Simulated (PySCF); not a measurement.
Isomers of C5H8O3.

All values: B3LYP/def2-SVPD (PySCF) at GFN2-xTB geometries, gas phase, one conformer each. Core orbitals are frozen in the response; Δα² is half the sum of the squared differences of the principal polarisabilities.

(1) Rank by dipole moment, highest first.
A. `[O:1]=[C:2]1[CH2:3][C@H:4]([CH2:5][CH2:6][OH:7])[O:8]1` with C3–C4–C5–C6 -169°, C4–C5–C6–O7 -178°, C5–C6–O7–H -63°
B. `[O:1]=[CH:2][C@@H:3]1[CH2:4][O:5][C@@H:6]1[CH2:7][OH:8]` with O1–C2–C3–C4 177°, O5–C6–C7–O8 -52°, C6–C7–O8–H 55°
C. `[CH2:1]=[CH:2][O:3][CH2:4][O:5][C:6]([CH3:7])=[O:8]` with C1–C2–O3–C4 -1°, C2–O3–C4–O5 -79°, O3–C4–O5–C6 121°, C4–O5–C6–C7 -177°
D. `[O:1]=[CH:2][C@@H:3]1[CH2:4][O:5][C@H:6]1[CH2:7][OH:8]` with O1–C2–C3–C4 -147°, O5–C6–C7–O8 49°, C6–C7–O8–H -53°
E. `[CH3:1][C@H:2]([OH:3])/[CH:4]=[CH:5]/[O:6][CH:7]=[O:8]` with C1–C2–O3–H -178°, C1–C2–C4–C5 -117°, C4–C5–O6–C7 -178°, C5–O6–C7–O8 0°

(2) Rank by polarisability anisotropy Δα, lowest first.
A. `[O:1]=[CH:2][C@@H:3]1[CH2:4][O:5][C@@H:6]1[CH2:7][OH:8]` with O1–C2–C3–C4 177°, O5–C6–C7–O8 -52°, C6–C7–O8–H 55°
B. `[CH3:1][C@H:2]([OH:3])/[CH:4]=[CH:5]/[O:6][CH:7]=[O:8]` with C1–C2–O3–H -178°, C1–C2–C4–C5 -117°, C4–C5–O6–C7 -178°, C5–O6–C7–O8 0°
C. `[CH2:1]=[CH:2][O:3][CH2:4][O:5][C:6]([CH3:7])=[O:8]` with C1–C2–O3–C4 -1°, C2–O3–C4–O5 -79°, O3–C4–O5–C6 121°, C4–O5–C6–C7 -177°
D. `[O:1]=[C:2]1[CH2:3][C@H:4]([CH2:5][CH2:6][OH:7])[O:8]1` with C3–C4–C5–C6 -169°, C4–C5–C6–O7 -178°, C5–C6–O7–H -63°
E. `[O:1]=[CH:2][C@@H:3]1[CH2:4][O:5][C@H:6]1[CH2:7][OH:8]` with O1–C2–C3–C4 -147°, O5–C6–C7–O8 49°, C6–C7–O8–H -53°

(3) Rank by HOMO energy, highest first.
A. `[CH3:1][C@H:2]([OH:3])/[CH:4]=[CH:5]/[O:6][CH:7]=[O:8]` with C1–C2–O3–H -178°, C1–C2–C4–C5 -117°, C4–C5–O6–C7 -178°, C5–O6–C7–O8 0°
B. `[CH3:1][O:2][C@@H:3]([CH3:4])[O:5][CH:6]=[C:7]=[O:8]` with C1–O2–C3–C4 174°, O2–C3–O5–C6 163°, C3–O5–C6–C7 -4°
C. `[O:1]=[CH:2][C@@H:3]1[CH2:4][O:5][C@H:6]1[CH2:7][OH:8]` with O1–C2–C3–C4 -147°, O5–C6–C7–O8 49°, C6–C7–O8–H -53°
D. `[O:1]=[CH:2][C@@H:3]1[CH2:4][O:5][C@@H:6]1[CH2:7][OH:8]` with O1–C2–C3–C4 177°, O5–C6–C7–O8 -52°, C6–C7–O8–H 55°
E. `[CH2:1]=[CH:2][O:3][CH2:4][O:5][C:6]([CH3:7])=[O:8]` with C1–C2–O3–C4 -1°, C2–O3–C4–O5 -79°, O3–C4–O5–C6 121°, C4–O5–C6–C7 -177°
F. `[O:1]=[C:2]1[CH2:3][C@H:4]([CH2:5][CH2:6][OH:7])[O:8]1` with C3–C4–C5–C6 -169°, C4–C5–C6–O7 -178°, C5–C6–O7–H -63°

Results:

(1) A (3.17 D), B (2.95 D), D (2.25 D), C (1.34 D), E (0.97 D).

(2) A (1.27 Å³), E (2.07 Å³), C (2.31 Å³), D (3.55 Å³), B (6.85 Å³).

(3) B (-6.12 eV), E (-6.91 eV), D (-7.19 eV), A (-7.38 eV), C (-7.55 eV), F (-7.95 eV).

All values together:

```
               SMILES  μ (D)  HOMO (eV)  LUMO (eV)  α (Å³)  Δα (Å³)
O=C[C@@H]1CO[C@@H]1CO   2.95      -7.19      -1.16   10.18     1.27
    O=C1C[C@H](CCO)O1   3.17      -7.95      -0.36   10.33     3.55
   C[C@H](O)/C=C/OC=O   0.97      -7.38      -1.14   11.62     6.85
 O=C[C@@H]1CO[C@H]1CO   2.25      -7.55      -1.52   10.34     2.07
         C=COCOC(C)=O   1.34      -6.91      -0.34   10.60     2.31
    CO[C@@H](C)OC=C=O   0.96      -6.12      -2.04   10.84     3.43
```

Conformers: `[O:1]=[CH:2][C@@H:3]1[CH2:4][O:5][C@@H:6]1[CH2:7][OH:8]` with O1–C2–C3–C4 177°, O5–C6–C7–O8 -52°, C6–C7–O8–H 55°; `[O:1]=[C:2]1[CH2:3][C@H:4]([CH2:5][CH2:6][OH:7])[O:8]1` with C3–C4–C5–C6 -169°, C4–C5–C6–O7 -178°, C5–C6–O7–H -63°; `[CH3:1][C@H:2]([OH:3])/[CH:4]=[CH:5]/[O:6][CH:7]=[O:8]` with C1–C2–O3–H -178°, C1–C2–C4–C5 -117°, C4–C5–O6–C7 -178°, C5–O6–C7–O8 0°; `[O:1]=[CH:2][C@@H:3]1[CH2:4][O:5][C@H:6]1[CH2:7][OH:8]` with O1–C2–C3–C4 -147°, O5–C6–C7–O8 49°, C6–C7–O8–H -53°; `[CH2:1]=[CH:2][O:3][CH2:4][O:5][C:6]([CH3:7])=[O:8]` with C1–C2–O3–C4 -1°, C2–O3–C4–O5 -79°, O3–C4–O5–C6 121°, C4–O5–C6–C7 -177°; `[CH3:1][O:2][C@@H:3]([CH3:4])[O:5][CH:6]=[C:7]=[O:8]` with C1–O2–C3–C4 174°, O2–C3–O5–C6 163°, C3–O5–C6–C7 -4°.

Cost: 6 timed runs behind this (TDDFT B3LYP/def2-SVPD; inputs of 16 atoms) needed 69 to 81 s of wall time each (median 76 s), on one thread (processor not recorded).
